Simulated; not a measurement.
Calculated with an electronic-structure code (gas phase, PBE0-D4/def2-TZVP geometries, no zero-point term in ΔE). CCSD(T)/CBS is the MP2 limit (def2-TZVPP, def2-QZVPP) plus CCSD(T) − MP2 in def2-TZVPP, frozen cores. DFT in def2-TZVPP. B3LYP here is the variant with VWN-RPA as its local correlation; programs differ in this. For Ga outer-core shells are correlated without core-valence functions, which leaves a few kJ/mol of doubt a bond. Scalar relativity is left out up to krypton. Each species was taken in one conformer, which may not be the lowest.

`[PH2][GaH2]` + `C[Si](C)(O)Cl` → `C[Si](C)(O)P` + `[Cl][GaH2]`  (redistribution)

`[PH2][GaH2]`:

Z-matrix (Å, degrees):
```
P
Ga 1 2.309
H 1 1.419 2 95.4
H 1 1.419 2 95.4 3 -95.9
H 2 1.568 1 119.2 3 -44.7
H 2 1.569 1 119.2 3 140.6
```

`C[Si](C)(O)Cl`:

```xyz
12

C    -1.074    0.101   -1.197
Si    0.374    0.274   -0.048
C     0.108   -0.497    1.610
O     1.738   -0.400   -0.665
Cl    0.696    2.310    0.196
H    -1.966    0.562   -0.766
H    -0.876    0.587   -2.155
H    -1.285   -0.955   -1.384
H    -0.774   -0.076    2.097
H     0.973   -0.325    2.254
H    -0.035   -1.576    1.507
H     2.121   -0.005   -1.449
```

`C[Si](C)(O)P`:

Z-matrix (Å, degrees):
```
C
Si 1 1.869
H 1 1.093 2 110.8
H 1 1.095 2 111.0 3 -119.5
H 1 1.092 2 111.1 3 120.1
C 2 1.867 1 109.9 3 59.9
O 2 1.657 1 110.2 3 -177.1
P 2 2.255 1 113.8 3 -61.8
H 6 1.093 2 111.1 1 -61.4
H 6 1.094 2 110.9 1 58.3
H 6 1.092 2 110.9 1 178.3
H 7 0.958 2 117.5 1 -45.2
H 8 1.423 2 92.6 1 53.6
H 8 1.421 2 94.0 1 -39.8
```

`[Cl][GaH2]`:

Cartesian coordinates in Å:
```
Cl 1.886 0.431 0.177
Ga -0.200 -0.046 -0.019
H -0.779 -0.958 1.101
H -0.907 0.572 -1.260
```

```json
{"level": "B97M-V", "ΔE (kcal/mol)": "5.4"}
{"level": "B3LYP-D4", "ΔE (kcal/mol)": "4.9"}
{"level": "ωB97X-V", "ΔE (kcal/mol)": "4.6"}
{"level": "B2PLYP", "ΔE (kcal/mol)": "5.2"}
{"level": "PBE-QIDH", "ΔE (kcal/mol)": "5.2"}
{"level": "HF/def2-SVP", "ΔE (kcal/mol)": "3.6"}
{"level": "MP2/def2-TZVPP", "ΔE (kcal/mol)": "5.4"}
{"level": "CCSD/def2-TZVPP", "ΔE (kcal/mol)": "4.9"}
```

Problem. What does CCSD(T)/CBS give? (An estimate is asked.)

Solution. The calculation gave: +5.2 kcal/mol. The listed levels differ from it by 0.2, -0.3, -0.6, 0.0, 0.0, -1.6, 0.2, -0.3 kcal/mol.

Problem. What do rigid-rotor, harmonic-oscillator terms from PBE0-D4/def2-TZVP frequencies (298.15 K, 1 bar) make of the CCSD(T)/CBS value? (An estimate is asked.)

Solution. The calculation gave: ΔZPE = -0.1 kcal/mol, ΔH = +5.2 kcal/mol, ΔS = -1 J/(mol·K), ΔG = +5.3 kcal/mol.

Largest T1 diagnostic among the species: 0.014.

At CCSD(T), def2-SVP lies −2.0 kcal/mol from the extrapolated value and def2-TZVPP −0.3 kcal/mol. Leaving LDA and LC-ωPBE aside and taking each functional with its dispersion term where it has one, the values, not all of them listed here, spread over 0.9 kcal/mol, from ωB97X-V to r2SCAN-D4. LDA lies +0.9 kcal/mol from PBE without D4.

CCSD(T)/CBS has its own doubt, a few kJ/mol and more with outer-core shells, so smaller differences from it don't rank the levels.

Wall times of runs on species here (4 to 14 atoms): LC-wPBE/def2-TZVPP single point (4 runs), 0.6 to 3.5 s each on 2 to 4 threads; CCSD(T)/def2-SVP single point (4 runs), 0.35 to 8.5 s each on 2 to 4 threads; r2SCAN-D4/def2-TZVPP single point (4 runs), 1.2 to 6.5 s each on 2 to 4 threads; CCSD(T)/def2-QZVPP single point, 14 s on 4 threads; PBE0-D4/def2-TZVP relaxation (4 runs), 2.7 to 66 s each on 2 to 4 threads; PBE0-D4/def2-TZVP vibrational analysis (4 runs), 6 s to 3.8 min each on 2 to 4 threads. They ran on Arm Neoverse N1 or Arm Neoverse V2. The hosts were shared with other jobs. The program was a development build.
